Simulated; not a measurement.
Species: Sr3+. Configuration: [Ar] 3d10 4s2 4p5 (the NIST ground configuration).

Method: scalar-relativistic Kohn-Sham, r2SCAN, spin-polarised, spherical densities, finite nucleus; open shells are filled with parallel spins first (spin-orbit coupling, left out, can overturn this in heavy ions); meta-GGA in the generalised Kohn-Sham scheme; Fermi nuclear charge, rms radius 4.224 fm; computed with a radial shooting solver on a logarithmic mesh with Libxc functionals.

Energy parts (eV):
total: -86471.927
kinetic: 88680.245
electron-nucleus: -207206.613
Hartree: 34898.925
exchange-correlation: -2844.483

Orbitals (lengths in bohr, moments of r in powers of bohr; r(max) is where P^2 peaks; r(90%) holds 90 % of the orbital's charge):
orbital  occ.  eigenvalue (eV)   r(max)  r(90%)     <r^2>
1s up       1        -16006.78  0.02554  0.0701  0.002068
1s down     1        -16006.60  0.02554  0.0701  0.002068
2s up       1        -2204.507   0.1450   0.266   0.03502
2s down     1        -2204.468   0.1450   0.266   0.03502
2p up       3        -1959.997   0.1161   0.245   0.02766
2p down     3        -1959.861   0.1161   0.245   0.02766
3s up       1        -371.4063   0.4350   0.727    0.2763
3s down     1        -371.2584   0.4351   0.727    0.2763
3p up       3        -291.5881   0.4303   0.755    0.2889
3p down     3        -291.4044   0.4304   0.755    0.2887
3d up       5        -160.2931   0.3777   0.805    0.3018
3d down     5        -160.0678   0.3778   0.804    0.3009
4s up       1         -70.8959    1.181    1.94     1.996
4s down     1         -69.4806    1.180    1.94     2.005
4p up       3         -51.3634    1.301    2.19     2.517
4p down     2         -50.0133    1.300    2.20     2.539

The highest occupied level is 4p down at -50.013 eV. Summed over all electrons, <r^2> = 22.17 bohr^2, which gives a Langevin (diamagnetic) susceptibility term of -17.6 x 10^-6 cm^3/mol. The electron density at the nucleus is 6.194e+04 e/bohr^3 (large components only). The spin density at the nucleus is 0.2583 e/bohr^3 (1s -0.3899, 2s 0.1861, 3s 0.3758, 4s 0.0863).

Run on one thread of a shared host, so times are rough (Arm Neoverse N1): 0.2 s of CPU time, 0.2 s wall, 12 iterations on 2189 mesh points.
